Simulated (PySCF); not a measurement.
C4NiO4, triplet (typed; the unrestricted solution is spin-contaminated), at a GFN2-xTB geometry (such geometries of metal compounds can be far from the true shape) (the multiplicity is a formal guess); PBE0/STO-3G (PySCF).

Here is a job for PySCF.
```python
from pyscf import gto, scf, dft

mol = gto.Mole()
mol.atom = '''
    Ni    0.007170   -0.105001    0.012685
    O     0.221224    1.620779   -2.328247
    C     0.205440    0.895089   -1.439582
    O     0.438594   -1.168840    2.728464
    C     0.325016   -1.069461    1.586413
    O    -0.233817   -1.830205   -2.366167
    C    -0.153077   -1.448647   -1.282215
    O    -0.474039    2.081795    1.880961
    C    -0.346787    1.174988    1.189508
'''
mol.basis = 'sto-3g'
mol.charge = 0
mol.spin = 2
mol.verbose = 3
mol.build()

mf = dft.UKS(mol)
mf.xc = 'pbe0'
mf.kernel()
mf.analyze()
```

It wrote (shortened):

```
SCF not converged.
SCF energy = -1937.96411445465 after 50 cycles  <S^2> = 2.5630049  2S+1 = 3.354403
**** MO energy ****
                             alpha | beta                alpha | beta
MO #1   energy= -297.535544487682  | -297.535394989058  occ= 1 | 1
MO #2   energy= -35.5903995962051  | -35.5495938290764  occ= 1 | 1
MO #3   energy= -31.7145668421551  | -31.674691465337   occ= 1 | 1
MO #4   energy= -31.7065298830441  | -31.6709182799916  occ= 1 | 1
MO #5   energy= -31.693672055992   | -31.6628085401706  occ= 1 | 1
MO #6   energy= -19.1255182581687  | -19.1256299233538  occ= 1 | 1
MO #7   energy= -19.113890789314   | -19.1147641235969  occ= 1 | 1
MO #8   energy= -19.105867662437   | -19.1083983909338  occ= 1 | 1
MO #9   energy= -19.0998198676618  | -19.1028509488376  occ= 1 | 1
MO #10  energy= -10.1363129337043  | -10.1349917416688  occ= 1 | 1
MO #11  energy= -10.1245192710404  | -10.1242641437025  occ= 1 | 1
MO #12  energy= -10.1153724157742  | -10.1178359860685  occ= 1 | 1
MO #13  energy= -10.1082793135316  | -10.1112206453215  occ= 1 | 1
MO #14  energy= -4.32937020823944  | -4.16120917239887  occ= 1 | 1
MO #15  energy= -2.95960232468646  | -2.75976007331333  occ= 1 | 1
MO #16  energy= -2.93962456395989  | -2.74943223610921  occ= 1 | 1
MO #17  energy= -2.90114608939075  | -2.73707192749308  occ= 1 | 1
MO #18  energy= -1.14454719574524  | -1.1445794619791   occ= 1 | 1
MO #19  energy= -1.13545579456193  | -1.13784798310532  occ= 1 | 1
MO #20  energy= -1.12506214227476  | -1.13192720404325  occ= 1 | 1
MO #21  energy= -1.12025604675929  | -1.12862960957339  occ= 1 | 1
MO #22  energy= -0.619815181825736 | -0.622276207059005 occ= 1 | 1
MO #23  energy= -0.553775099767558 | -0.558114798266192 occ= 1 | 1
MO #24  energy= -0.523480892872767 | -0.521501010125692 occ= 1 | 1
MO #25  energy= -0.519194771027642 | -0.504990654042928 occ= 1 | 1
MO #26  energy= -0.447209606833572 | -0.445549317191245 occ= 1 | 1
MO #27  energy= -0.442014413627228 | -0.437196176009678 occ= 1 | 1
MO #28  energy= -0.430791279272407 | -0.435788903946065 occ= 1 | 1
MO #29  energy= -0.427789054446337 | -0.424121723918186 occ= 1 | 1
MO #30  energy= -0.420235466898874 | -0.416821968492375 occ= 1 | 1
MO #31  energy= -0.413631609004639 | -0.409048304550651 occ= 1 | 1
MO #32  energy= -0.409183165174547 | -0.407619368330459 occ= 1 | 1
MO #33  energy= -0.402945428886871 | -0.401264229512536 occ= 1 | 1
MO #34  energy= -0.393146947127967 | -0.398089511350246 occ= 1 | 1
MO #35  energy= -0.38086762853533  | -0.385977183410098 occ= 1 | 1
MO #36  energy= -0.37772676623737  | -0.375464838566135 occ= 1 | 1
MO #37  energy= -0.371500703349981 | -0.372502894794956 occ= 1 | 1
MO #38  energy= -0.297963765682712 | -0.162402503914144 occ= 1 | 1
MO #39  energy= -0.280345157513058 | -0.142521843916662 occ= 1 | 1
MO #40  energy= -0.251460204889802 | -0.133269444228489 occ= 1 | 1
MO #41  energy= -0.243769679071883 | -0.0841707621568022 occ= 1 | 1
MO #42  energy= -0.17546052207586  | 0.0093579338310108 occ= 1 | 0
MO #43  energy= -0.108094268770575 | 0.045175861561895  occ= 1 | 0
MO #44  energy= 0.0277079656041946 | 0.0621124688134641 occ= 0 | 0
MO #45  energy= 0.0470195024459167 | 0.0676993178858465 occ= 0 | 0
MO #46  energy= 0.0549796580053799 | 0.0900628596076145 occ= 0 | 0
MO #47  energy= 0.080959596146059  | 0.100454741261238  occ= 0 | 0
MO #48  energy= 0.0852916901189011 | 0.105108397997584  occ= 0 | 0
MO #49  energy= 0.0964307774661105 | 0.160529709664023  occ= 0 | 0
MO #50  energy= 0.130867956763355  | 0.185854619163306  occ= 0 | 0
MO #51  energy= 0.233583891022764  | 0.228874030029076  occ= 0 | 0

To work with the spin densities directly, `use mulliken_meta_spin()` only printing them here.

 ** Mulliken spin pop alpha/beta on meta-lowdin orthogonal AOs **
 ** Mulliken Spin Density (per atom)  **
spin density of  0 Ni =      2.55581
spin density of  1 O =     -0.12450
spin density of  2 C =     -0.12622
spin density of  3 O =     -0.00824
spin density of  4 C =      0.03658
spin density of  5 O =     -0.04204
spin density of  6 C =     -0.00467
spin density of  7 O =     -0.14689
spin density of  8 C =     -0.13983
 ** Mulliken pop alpha/beta on meta-lowdin orthogonal AOs **
 ** Mulliken atomic charges   ( Nelec_alpha | Nelec_beta ) **
charge of  0Ni =      1.38839  (    14.58371     12.02790 )
charge of  1O =      0.01161  (     3.93194      4.05645 )
charge of  2C =     -0.40617  (     3.13998      3.26619 )
charge of  3O =      0.01879  (     3.98649      3.99473 )
charge of  4C =     -0.31442  (     3.17550      3.13892 )
charge of  5O =      0.01954  (     3.96921      4.01125 )
charge of  6C =     -0.32109  (     3.15821      3.16288 )
charge of  7O =      0.00675  (     3.92318      4.07007 )
charge of  8C =     -0.40341  (     3.13179      3.27162 )
Dipole moment(X, Y, Z, Debye):  0.05738, -0.77390,  0.09599
```

The run did not converge; its last values are not results.
